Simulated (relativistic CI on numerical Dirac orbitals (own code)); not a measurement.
**Radial parameters of Pa LXXXIII**

Method of calculation: Dirac-Coulomb-Breit CI, orbitals from a KLI potential per configuration, a model potential for QED, unscaled Slater integrals (own radial code, finite nucleus).

Slater integrals F^k, G^k are unscaled and averaged over j, outside the closed core 1s2; ζ comes from projecting the Hamiltonian with its Breit term on Σ l·s of the shell.

- 2s2 2p5: ζ(2p) = 1.9944e+07 cm⁻¹; <r>(2p) = 0.05205, <r^2>(2p) = 0.003345 (bohr units).
- 2s2 2p4 3s: F^2(2p,2p) = 1.7753e+06, ζ(2p) = 2.013e+07, G^1(2p,3s) = 200360 cm⁻¹; <r>(2p) = 0.05183, <r^2>(2p) = 0.003316, <r>(3s) = 0.1361, <r^2>(3s) = 0.0213 (bohr units).
- 2s2 2p4 3p: F^2(2p,2p) = 1.7745e+06, ζ(2p) = 2.013e+07, F^2(2p,3p) = 515980, G^0(2p,3p) = 215610, G^2(2p,3p) = 228020, ζ(3p) = 5.6967e+06 cm⁻¹; <r>(2p) = 0.05185, <r^2>(2p) = 0.003319, <r>(3p) = 0.1356, <r^2>(3p) = 0.02143 (bohr units).

Averages of the first 10 configurations, taken without configuration mixing, which lowers the lowest level and can move excited configurations by several eV; other configurations of the list can lie among them:

| Configuration | Parity | States | Average energy above the lowest level (eV) |
| --- | --- | --- | --- |
| 2s2 2p5 | odd | 6 | 1238.1 |
| 2s 2p6 | even | 2 | 4386.6 |
| 2s2 2p4 3s | even | 30 | 15286.9 |
| 2s2 2p4 3p | odd | 90 | 16187.9 |
| 2p6 3s | even | 2 | 21587.1 |
| 2s2 2p4 3d | even | 150 | 16871.7 |
| 2p6 3p | odd | 6 | 22470.5 |
| 2p6 3d | even | 10 | 23155.0 |
| 2s 2p5 3s | odd | 24 | 18396.0 |
| 2s 2p5 3p | even | 72 | 19288.3 |

Run time: the calculation behind this needed 0.71 s on one thread (processor not recorded).
